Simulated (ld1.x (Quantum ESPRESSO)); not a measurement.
**Building the ultrasoft potential for hafnium (PBEsol, fully relativistic).**

* Element: Hf (Z = 72)
* Generator: ld1.x (Quantum ESPRESSO) 7.5
* Type: ultrasoft
* Functional: PBEsol
* Relativity: fully relativistic
* Frozen core: [Kr] 4d10 4f14
* Valence charge: 12
* Reference configuration: 5s2 5p6 5d2 6s1 6p0 (charge +1)
* Partial waves: 5s (bound): rcut 1.75, rcutus 2.10 bohr; 6s (bound): rcut 1.75, rcutus 2.10 bohr; 5p (bound): rcut 2.35, rcutus 2.50 bohr; 6p (bound, empty): rcut 2.35, rcutus 2.50 bohr; 5d (bound): rcut 2.30, rcutus 3.00 bohr; 5d channel at 0.05 Ry: rcut 2.30, rcutus 3.00 bohr
* Local potential: all-electron potential smoothed inside 2.00 bohr (lloc = -2)
* Core correction: none
* Augmentation charge: built from norm-conserving waves at rcut, not smoothed further

Open shells are filled in proportion to 2j + 1 (rel_dist='average').

Q: Does the generator finish with these settings?

A: No. ld1.x (Quantum ESPRESSO) 7.5 stopped with "run_pseudo: Errors in PS-KS equation": the pseudo-atom solver did not find the valence states with the expected number of nodes, which is the usual sign of a ghost state. Before that it printed "Warning: n=2, l=1 expected 0 nodes, found 1".

Timing: the calculation behind this lasted 1.4 s of wall time on one thread (processor not recorded).
